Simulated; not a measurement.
Question: These are the eigenvalues of the occupied orbitals of an atom or ion with whole-number occupations (hartree). Method: Dirac Kohn-Sham, BLYP, spin-unpolarised, spherical densities, finite nucleus; Fermi nuclear charge, rms radius of each element as measured or else 0.836 A^(1/3) + 0.57 fm; computed with a radial shooting solver on a logarithmic mesh with Libxc functionals.

1s1/2: -4841.066
2s1/2: -923.4921
2p1/2: -893.4095
2p3/2: -709.7653
3s1/2: -237.6384
3p1/2: -223.6316
3p3/2: -180.7338
3d3/2: -158.4945
3d5/2: -150.0641
4s1/2: -62.97414
4p1/2: -56.50203
4p3/2: -45.02057
4d3/2: -34.72409
4d5/2: -32.65318
4f5/2: -19.08994
4f7/2: -18.52651
5s1/2: -14.92635
5p1/2: -12.30135
5p3/2: -9.40862
5d3/2: -5.54959
5d5/2: -5.11820
6s1/2: -2.79818
6p1/2: -2.01370
6p3/2: -1.53870
5f5/2: -0.97911
5f7/2: -0.92165
6f5/2: -0.22329

Which element is it, and in what charge state? The configuration may be excited. Open shells, if any, fill j = l - 1/2 first.

Answer: Z = 97, berkelium, charge +2: Bk2+ in [Rn] 5f8 6f1. The list shows which subshells hold electrons but not how many an open one holds; the 1s level, -4841.1 hartree, gives Z - s = 98.4 by -(Z - s)^2/2, which with screening and relativity narrows Z to a few neighbours, and the depths of the outer levels then fix element, charge and occupations together.

The calculation behind this took 0.21 s (wall time) on one thread (processor not recorded).
